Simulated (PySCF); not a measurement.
Mayer bond orders and bond lengths

Species: Cu(IH)(SH), C3H5CuN2S (singlet state).
Cartesian coordinates in Å at the PBE0-D3(BJ)/def2-SVP level; atoms count from 1:
```xyz
12
C3H5CuN2S angstrom
Cu     0.1081    0.0287   -2.1415
C      0.1088    0.0266   -0.2388
N     -0.2711    1.0176    0.6004
C     -0.1407    0.6749    1.9282
C      0.3454   -0.5941    1.9376
N      0.4848   -0.9527    0.6147
H     -0.6110    1.9074    0.2593
H     -0.3933    1.3453    2.7444
H      0.5960   -1.2534    2.7634
H      0.8302   -1.8456    0.2876
S      0.1379    0.0730   -4.3013
H     -1.0797   -0.5103   -4.4030
```

Bond orders from the PBE0/pcSseg-1 (pcSseg-2 on Cu) density (PySCF). Isolated species at its PBE0-D3(BJ)/def2-SVP geometry, gas phase.

Question: Give the Mayer order of every bond, beside its length.

Answer: 
```
   bond  length (Å)  Mayer order
 Cu1–C2       1.903        0.749
Cu1–S11       2.161        0.954
  C2–N3       1.353        1.191
  C2–N6       1.352        1.191
  N3–C4       1.377        1.110
  N3–H7       1.012        0.926
  C4–C5       1.359        1.640
  C4–H8       1.086        0.970
  C5–N6       1.378        1.110
  C5–H9       1.086        0.970
 N6–H10       1.012        0.926
S11–H12       1.354        0.931
```

Bonds between the same two heavy elements. C–N: lowest N3–C4 and C5–N6 (1.110, 1.377 Å), highest C2–N3 and C2–N6 (1.191, 1.353 Å). Bonds named together lie within 0.004.

Question: Sum the orders of all bonds at each heavy atom with more than one neighbour.

Answer: Cu1 1.703, C2 3.131, N3 3.227, C4 3.720, C5 3.720, N6 3.227, S11 1.885. Orders between atoms that aren't bonded are not in these sums.

Mayer orders depend on the basis set.

Cost: the PBE0/pcSseg-1 Cu:pcSseg-2 NMR shielding run behind this (12 atoms in its input) took 2.1 min of wall time on one thread of Intel Xeon at 2.5 GHz, with a peak memory of 1 GiB. The host was shared with other jobs.
